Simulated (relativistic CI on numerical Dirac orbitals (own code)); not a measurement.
**Rg⁹³⁺: computed level list**

These numbers are calculated, not measured: Dirac-Coulomb-Breit CI, orbitals from a KLI potential per configuration, QED by a radiative potential, unscaled Slater integrals (own radial code, finite nucleus).

Configuration list (outside the closed core [Ne]): 3s²3p⁶, 3s²3p⁵3d, 3s3p⁶3d, 3s²3p⁵4s, 3s²3p⁵4p, 3s²3p⁵4d, 3s²3p⁵4f, 3s3p⁶4s, 3p⁶3d², 3p⁵3d³, 3p⁵3d²4s, 3p⁵3d²4p, 3p⁵3d²4d, 3p⁵3d²4f, 3p⁶3d4s, 3p⁵3d4s², 3p⁵3d4s4p, 3p⁵3d4s4d, 3p⁵3d4s4f. Double excitations out of closed p, d and f shells are left out; levels of such configurations are missing from the list, as are those of other unlisted configurations, and high levels can miss mixing partners.

```csv
No.,Configuration,Term,J,E (10³ cm⁻¹),%,Landé g
1,3s²3p⁶,¹S,0,0.0,100,
2,3s²3p⁵3d,³P°,0,3287.1,100,
3,3s²3p⁵3d,³P°,1,3458.8,58,1.070
4,3s²3p⁵3d,³F°,3,3465.1,54,1.034
5,3s²3p⁵3d,³D°,2,3535.5,53,1.036
6,3s²3p⁵3d,³F°,4,7459.8,100,1.219
7,3s²3p⁵3d,¹D°,2,7546.3,47,1.180
8,3s²3p⁵3d,³D°,3,7690.8,71,1.207
9,3s²3p⁵3d,¹P°,1,8087.4,60,1.033
10,3s²3p⁵3d,³F°,2,25806.1,74,0.729
11,3s²3p⁵3d,³D°,1,26348.0,49,0.805
12,3s3p⁶3d,³D,1,29206.5,100,0.470
13,3s3p⁶3d,³D,2,29314.3,64,1.068
14,3s²3p⁵3d,³P°,2,29943.1,47,1.260
15,3s²3p⁵3d,³F°,3,30006.2,44,1.077
16,3s3p⁶3d,³D,3,33294.3,100,1.300
17,3s3p⁶3d,¹D,2,33507.0,64,1.033
18,3s²3p⁵4s,³P°,2,45409.4,100,1.469
19,3s²3p⁵4s,¹P°,1,45470.2,67,1.131
20,3s²3p⁵4p,³P,1,46706.6,50,1.470
21,3s²3p⁵4p,³D,2,46724.6,50,1.134
22,3s²3p⁵4p,¹P,1,55449.1,56,1.305
23,3s²3p⁵4p,³D,3,55449.2,100,1.308
24,3s²3p⁵4p,³P,2,55534.4,67,1.308
25,3s²3p⁵4p,¹S,0,55837.5,65,
26,3s²3p⁵4d,³P°,0,56975.8,100,
27,3s²3p⁵4d,³F°,3,57040.1,53,1.040
28,3s²3p⁵4d,³P°,1,57040.3,56,1.062
29,3s²3p⁵4d,³D°,2,57097.3,54,1.044
30,3p⁶3d²,³F,2,58641.0,69,0.759
31,3s²3p⁵4d,³F°,4,58678.9,100,1.227
32,3s²3p⁵4d,¹D°,2,58718.6,47,1.191
33,3s²3p⁵4d,¹P°,1,58720.9,61,1.077
34,3s²3p⁵4d,³D°,3,58766.3,71,1.218
35,3p⁶3d²,³P,0,59005.2,63,
36,3s²3p⁵4f,³D,1,59844.0,100,0.496
37,3s²3p⁵4f,³G,4,59922.9,54,1.014
38,3s²3p⁵4f,³D,2,59957.2,51,0.916
39,3s²3p⁵4f,³F,3,59997.9,51,0.978
40,3s²3p⁵4f,³G,5,60540.2,100,1.179
41,3s²3p⁵4f,¹F,3,60616.7,44,1.125
42,3s²3p⁵4f,³F,4,60680.1,71,1.161
43,3s²3p⁵4f,¹D,2,60727.4,62,1.004
44,3p⁵3d³(2D),³D°,2,61982.6,28,1.044
45,3p⁵3d³(2D),³P°,1,62093.4,25,1.024
```

Energies count from the lowest computed level; ° marks odd parity. Percentages are summed over parent terms; the parents shown are those of the largest component, closed shells are left out there.

The mean weight of the leading LS term, summed over parents, in these 45 levels is 67 %, and that of the leading jj configuration (from the same eigenvectors) 100 %, so jj coupling describes them better and the LS labels are nominal.

At this charge energies of transitions that change n are usually good to better than 1 %, and those within a shell (Δn = 0) to a few per cent.

LS names give the leading component of a level, which can be under half, so a name can repeat, a term be missing and a line seem to break the LS rules.

The run behind this took 2.6 s (wall time) on one thread of Arm Neoverse N1. The host was shared, so the time is rough.
